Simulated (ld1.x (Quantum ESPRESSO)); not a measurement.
## indium (In): excitation energies, all-electron against TM semilocal

ld1.x (Quantum ESPRESSO) 7.5 input, shortened:

```
&input
   title='In', zed=49., rel=1, dft='PZ', iswitch=3,
   config='[Kr] 4d10 5s2 5p0'
 /
 &inputp
   pseudotype=1, tm=.true., lloc=1,
   nlcc=.true.
 /
3
4S  1  0   2.00   0.00  0.90  0.90  0.0
4D  3  2  10.00   0.00  1.60  1.60  0.0
4P  2  1   6.00   0.00  1.20  1.20  0.0
 &test
   configts(1)='4s2 4p6 4d10 5s2 5p0'
 /
```

Occupied shells without a wave of their own: 5s. They enter only through the test configuration that unscreens the potential, and ld1.x also counts them in the model core charge.

Energies are relative to the spin-unpolarised reference configuration 4s2 4p6 4d10 5s2 5p0; without spin polarisation the order of configurations can differ from experiment. Spin-polarised rows fill each open shell by Hund’s rule, majority spin first.

ld1.x takes every shell without a wave as core, so the model core holds the 5s electrons as well and exchange and correlation see them twice. This cancels in the reference configuration, but the file is broken for other ones, and its errors say nothing about a proper core correction.

```tsv
valence configuration	charge	ΔE all-electron (eV)	error AE − PS (meV)
4s2 4p6 4d10 5s2 5p1	0	-5.595	-42
4s2 4p6 4d10 5s1 5p0	+2	19.661	-334
4s2 4p6 4d10 5s0 5p0	+3	48.401	-1101
4s2 4p5 4d10 5s2 5p1	+1	79.952	+79
4s2 4p6 4d10 5s1 5p2	0	0.344	-140
4s2 4p6 4d10 5s2 5p1.3	-0.3	-6.177	-94
4s2 4p6 4d9 5s2 5p1	+1	19.629	+141
4s2 4p6 4d10 5s2 5p1 (spin-polarised)	0	-5.711	-64
4s2 4p6 4d10 5s1 5p0 (spin-polarised)	+2	19.437	-399
```

Levels in the configuration 4s2 4p6 4d10 5s1 5p0:

```csv
level,all-electron (eV),pseudo (eV)
4s,-137.670,-137.892
4p,-96.251,-96.465
4d,-36.755,-36.959
5s,-24.127,-24.640
```

The run behind this took 1.9 s of wall time on one thread (processor not recorded).
